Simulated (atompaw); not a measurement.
## What one change does to a pseudopotential (Fr, PAW (atompaw))

```json
{
  "Element": "Fr (Z = 87)",
  "Generator": "atompaw 4.2.0.5",
  "Type": "PAW",
  "Functional": "PBE",
  "Relativity": "scalar-relativistic",
  "Frozen core": "[Xe] 4f14 5d10",
  "Valence charge": "9",
  "Reference configuration": "6s2 6p6 7s1 7p0",
  "Partial waves": "6s (bound): rc 3.00 bohr; 7s (bound): rc 3.00 bohr; 6p (bound): rc 2.85 bohr; 7p (bound, empty): rc 3.00 bohr; 6d channel at 0.3 Ry: rc 3.00 bohr; 6d channel at 0.6 Ry: rc 3.00 bohr",
  "Local potential": "bessel scheme, radius 2.10 bohr",
  "Core correction": "smooth core density matched at 2.30 bohr",
  "Augmentation charge": "besselshape compensation charge, radius 2.85 bohr; PAW radius 3.00 bohr; waves and projectors: custom rrkj vanderbiltortho"
}
```

Change: reference 6s2 6p6 6d1 7s0 7p0; wave 6d channel at 0.3 Ry: rc 3.00 bohr becomes 6d (bound): rc 3.00 bohr.

Cutoffs: the cutoffs (Ry, on a coarse ladder) from which the occupation-weighted sum of valence levels, in a spherical-Bessel basis at the reference potential, stays within 10 and 1 mRy of its value at 400 Ry; they do not see the model core or the augmentation charge, which bear on the density cutoff.

Q: What does the change do?

A: The potential gets softer (10 Ry and 15 Ry → 10 Ry and 12 Ry); neither file shows a bound ghost.

```csv
quantity,base,changed
"cutoff, loose",10 Ry,10 Ry
"cutoff, tight",15 Ry,12 Ry
bound ghosts,none,none
s: phases at 3.00 bohr within 0.05 rad from the reference energy up to (Ry; the scan ends near 5),3.1,3.1
p: phases at 3.00 bohr within 0.05 rad from the reference energy up to (Ry; the scan ends near 5),2.1,2.1
d: phases at 3.00 bohr within 0.05 rad from the reference energy up to (Ry; the scan ends near 5),3.7,3.6
lowest overlap eigenvalue by channel,"s 0.08, p 0.14, d 0.83","s 0.08, p 0.13, d 0.83"
```

 The cutoffs see the waves, projectors and local potential, not the compensation charge or the core.

Cost: of two timed runs behind this, the shorter took 64 s of wall time and the longer 2.5 min, on one thread (processor not recorded).
